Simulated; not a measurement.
Species: Hg4+. Configuration: [Xe] 4f14 5d8.

All-electron calculation, Dirac Kohn-Sham, LDA (Slater exchange, Perdew-Wang correlation), spin-unpolarised, spherical densities, finite nucleus; open shells fill j = l - 1/2 first; Fermi nuclear charge, rms radius 5.4648 fm. Program: a radial shooting solver on a logarithmic mesh with Libxc functionals.

Energy parts (eV):
total: -534496.34
kinetic: 616012.74
electron-nucleus: -1344473.00
Hartree: 203789.21
exchange-correlation: -9825.29

Orbitals (lengths in bohr, moments of r in powers of bohr; <r^-3> diverges for s and p1/2):
| orbital | occ. | eigenvalue (eV) | <r^-3> | small-component weight |
|---|---|---|---|---|
| 1s1/2 | 2 | -82981.40 | - | 9.24e-02 |
| 2s1/2 | 2 | -14739.79 | - | 2.12e-02 |
| 2p1/2 | 2 | -14153.48 | - | 2.13e-02 |
| 2p3/2 | 4 | -12207.99 | 21420 | 1.89e-02 |
| 3s1/2 | 2 | -3536.044 | - | 7.10e-03 |
| 3p1/2 | 2 | -3270.141 | - | 7.06e-03 |
| 3p3/2 | 4 | -2839.307 | 5004 | 6.35e-03 |
| 3d3/2 | 4 | -2395.498 | 876.1 | 6.24e-03 |
| 3d5/2 | 6 | -2303.093 | 722.9 | 6.05e-03 |
| 4s1/2 | 2 | -816.4057 | - | 2.43e-03 |
| 4p1/2 | 2 | -702.2099 | - | 2.33e-03 |
| 4p3/2 | 4 | -597.9104 | 1214 | 2.06e-03 |
| 4d3/2 | 4 | -410.3815 | 191.5 | 1.86e-03 |
| 4d5/2 | 6 | -390.9284 | 154.3 | 1.79e-03 |
| 5s1/2 | 2 | -168.4279 | - | 6.33e-04 |
| 4f5/2 | 6 | -149.2707 | 32.77 | 1.42e-03 |
| 4f7/2 | 8 | -145.0674 | 31.10 | 1.39e-03 |
| 5p1/2 | 2 | -130.2895 | - | 5.51e-04 |
| 5p3/2 | 4 | -111.4080 | 216.9 | 4.68e-04 |
| 5d3/2 | 4 | -58.6854 | 22.51 | 2.97e-04 |
| 5d5/2 | 4 | -56.4506 | 17.79 | 2.81e-04 |
| 6s1/2 | 0 | -46.0883 | - | 1.31e-04 |
| 6p1/2 | 0 | -36.5872 | - | 1.05e-04 |
| 6p3/2 | 0 | -33.5776 | 35.70 | 9.41e-05 |

The highest occupied level is 5d5/2 at -56.451 eV. Summed over all electrons, <r^2> = 33.88 bohr^2, which gives a Langevin (diamagnetic) susceptibility term of -26.8 x 10^-6 cm^3/mol. The density falls to 0.001 e/bohr^3 at r = 3.07 bohr. For comparison, the ionisation energy in NIST's Atomic Spectra Database is 61.2 eV (measured). In exact Kohn-Sham theory the highest level is minus the ionisation energy, but local and semilocal functionals leave it too shallow, through self-interaction and a potential that decays too fast; potentials with the right tail come closer. The electron density at the nucleus is 2.314e+06 e/bohr^3.

Beside tabulated values, note that spin-unpolarised runs miss the spin-polarisation part of the exchange energy of open shells.

Cost: the run behind this needed 0.22 s of wall time on one thread (processor not recorded).
